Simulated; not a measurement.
Caution, from a PySCF single point (B3LYP-D3(BJ)/def2-TZVPD) at this geometry: the highest occupied level lies above zero, so the state may not be bound. This singlet lies 0.29 eV below the relaxed triplet at the level frozen-core CCSD(T)/aug-cc-pVDZ // B3LYP-D3(BJ)/def2-TZVPD (unnamed code); other levels give the other order.

Species: C2H3BF, SMILES `C=C[B-]F` (singlet; the order of the spin states depends on the level; C–C–B–F torsion 125°) (charge -1, multiplicity 1).

**Question.** Give a relaxed geometry from B3LYP-D3(BJ)/def2-TZVPD in the unnamed code.

**Answer.** This is not unique; one that fits is the end point of this relaxation, one of several conformers (outside a Z-matrix the atoms follow the SMILES, hydrogens last).
Bond lengths (Å): C1–C2 1.344, C1–H5 1.087, C1–H6 1.086, C2–B3 1.571, C2–H7 1.100, B3–F4 1.382. Bond angles (°): C2–C1–H5 120.7, C2–C1–H6 123.1, H5–C1–H6 116.2, C1–C2–B3 127.9, C1–C2–H7 117.0, B3–C2–H7 115.0, C2–B3–F4 110.9.
